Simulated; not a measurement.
Reactions of BFH₃NO (`NB(O)F`).

Gas-phase electronic energies from the program, PBE0-D4/def2-TZVP geometries. CCSD(T)/CBS adds triple-zeta CCSD(T) − MP2 to the extrapolated MP2 energy (def2 sets, frozen cores). This one scheme is used for every species. DFT in def2-TZVPP. Elements past krypton have def2 core potentials. For Br, Ga, Sn outer-core shells are correlated without core-valence functions, which leaves a few kJ/mol of doubt a bond. Scalar relativity is left out up to krypton. Each species was taken in one conformer, which may not be the lowest.

```json
{"reaction": "`NB(O)F` + HBr → `NB(F)Br` + H₂O", "CCSD(T)/CBS(def2) (kcal/mol)": "8.1"}
{"reaction": "`NB(O)F` + `C[SiH2]B[SiH3]` → `C[SiH2]B(N)F` + `OB[SiH3]`", "CCSD(T)/CBS(def2) (kcal/mol)": "-4.5"}
{"reaction": "`NB(O)F` + `C#N` → `N#CB(N)O` + H–F", "CCSD(T)/CBS(def2) (kcal/mol)": "17.1"}
{"reaction": "`NB(O)F` + `O[BH][AlH][F]` → `O[B](F)[AlH][F]` + `NBO`", "CCSD(T)/CBS(def2) (kcal/mol)": "?"}
{"reaction": "`NB(O)F` + HCl → `NB(O)Cl` + H–F", "CCSD(T)/CBS(def2) (kcal/mol)": "?"}
{"reaction": "`NB(O)F` + `BCB(C)C` → `BCB(O)F` + `CB(C)N`", "CCSD(T)/CBS(def2) (kcal/mol)": "-8.1"}
{"reaction": "`NB(O)F` + `[CH3][SnH2][SiH2]O` → `[CH3][SnH2][B](N)F` + `O[SiH2]O`", "CCSD(T)/CBS(def2) (kcal/mol)": "5.4"}
{"reaction": "`NB(O)F` + `[CH3][GaH][NH]CF` → `NB(O)NCF` + `[CH3][GaH][F]`", "CCSD(T)/CBS(def2) (kcal/mol)": "?"}
{"reaction": "`NB(O)F` + `C[SiH2]O` → `C[SiH2]OB(N)F` + H₂O", "CCSD(T)/CBS(def2) (kcal/mol)": "-4.3"}
{"reaction": "`NB(O)F` + `[SiH3]S` → `OB(F)S[SiH3]` + NH₃", "CCSD(T)/CBS(def2) (kcal/mol)": "7.8"}
```

Question: Fill in the missing values. (An estimate is asked.)

Answer: The calculation gave: `NB(O)F` + `O[BH][AlH][F]` → `O[B](F)[AlH][F]` + `NBO`: -7.2 kcal/mol; `NB(O)F` + HCl → `NB(O)Cl` + H–F: +9.3 kcal/mol; `NB(O)F` + `[CH3][GaH][NH]CF` → `NB(O)NCF` + `[CH3][GaH][F]`: +2.0 kcal/mol.

Largest T1 diagnostic: 0.014, for `OB[SiH3]`.

Wall times of runs on species here (2 to 15 atoms): PBE0-D4/def2-TZVPP single point (29 runs), 0.15 to 8.5 s each on 2 to 4 threads, plus one NVIDIA H100 GPU for one of the runs; PBE0-D4/def2-TZVP vibrational analysis (22 runs), 0.8 s to 3.2 min each on 2 to 4 threads. They ran on various AMD EPYC, Arm Neoverse and Intel Xeon processors (where recorded). Some hosts and some GPUs were shared, and the program was a development build.
